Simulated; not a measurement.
Harmonic frequencies (cm⁻¹) at PBE0-D4/def2-TZVP from the program: 65, 105, 110, 167, 233, 237, 272, 363, 596, 604, 675, 807, 2443, 2704, 3893.

Each molecule was computed in one conformer, which needn't be the lowest.

**Question.** Which molecule is it?
A. `C=[N][GaH2]`
B. `O=C=CO`
C. `[OH][In]([SH])[SeH]`
D. `[OH][SnH]([Cl])[CH2]F`

**Answer.** C.

Wall-clock times of runs on species here: PBE0-D4/def2-TZVP vibrational analysis (4 runs), 42 s to 2.4 min each. They ran on 2 to 4 threads of various Arm Neoverse and Intel Xeon processors. Shared hosts; development build.
